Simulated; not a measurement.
Problem. Cf+, configuration [Rn] 5f8 7s1 7p2 (not the ground configuration). Method: scalar-relativistic Kohn-Sham, r2SCAN, spin-polarised, spherical densities, finite nucleus; open shells are filled with parallel spins first (spin-orbit coupling, left out, can overturn this in heavy ions); meta-GGA in the generalised Kohn-Sham scheme; Fermi nuclear charge, rms radius 5.84 fm (estimated from 0.836 A^(1/3) + 0.57 fm); computed with a radial shooting solver on a logarithmic mesh with Libxc functionals. Some entries of the table are withheld. Estimate them.

| orbital | occ. | eigenvalue (hartree) | <r^2> (bohr^2) |
|---|---|---|---|
| 1s up | 1 | -4985.236 | 0.0002180 |
| 1s down | 1 | -4985.235 | 0.0002180 |
| 2s up | 1 | -957.5630 | 0.003226 |
| 2s down | 1 | -957.5627 | 0.003226 |
| 2p up | 3 | -776.8564 | 0.002992 |
| 2p down | 3 | -776.8554 | 0.002992 |
| 3s up | 1 | -247.8593 | 0.02067 |
| 3s down | 1 | -247.8139 | 0.02067 |
| 3p up | 3 | -198.2803 | 0.02277 |
| 3p down | 3 | -198.2320 | 0.02277 |
| 3d up | 5 | -159.2278 | 0.01910 |
| 3d down | 5 | -159.1908 | 0.01910 |
| 4s up | 1 | -66.38316 | 0.09404 |
| 4s down | 1 | -66.36163 | 0.09409 |
| 4p up | 3 | -50.17782 | 0.1116 |
| 4p down | 3 | -50.16434 | 0.1116 |
| 4d up | 5 | -35.23253 | 0.1210 |
| 4d down | 5 | -35.21515 | 0.1210 |
| 4f up | 7 | -19.96070 | 0.1159 |
| 4f down | 7 | -19.92290 | 0.1159 |
| 5s up | 1 | -15.87082 | 0.3914 |
| 5s down | 1 | -15.74516 | 0.3885 |
| 5p up | 3 | -10.75340 | 0.5007 |
| 5p down | 3 | -10.58133 | 0.4969 |
| 5d up | 5 | -5.68060 | 0.6741 |
| 5d down | 5 | -5.47578 | 0.6713 |
| 6s up | 1 | -2.91392 | 1.800 |
| 6s down | 1 | -2.75974 | 1.864 |
| 6p up | 3 | (1) | 2.724 |
| 6p down | 3 | (2) | 2.803 |
| 5f up | 7 | -1.00676 | 1.389 |
| 5f down | 1 | -0.80915 | 1.471 |
| 7s up | 1 | -0.54298 | 11.28 |
| 7s down | 0 | -0.40832 | 11.60 |
| 7p up | 2 | -0.32020 | 18.02 |

Solution. 
(1) 6p up eigenvalue (hartree): -1.61791
(2) 6p down eigenvalue (hartree): -1.51814

The calculation behind this took 0.4 s on one thread (processor not recorded).
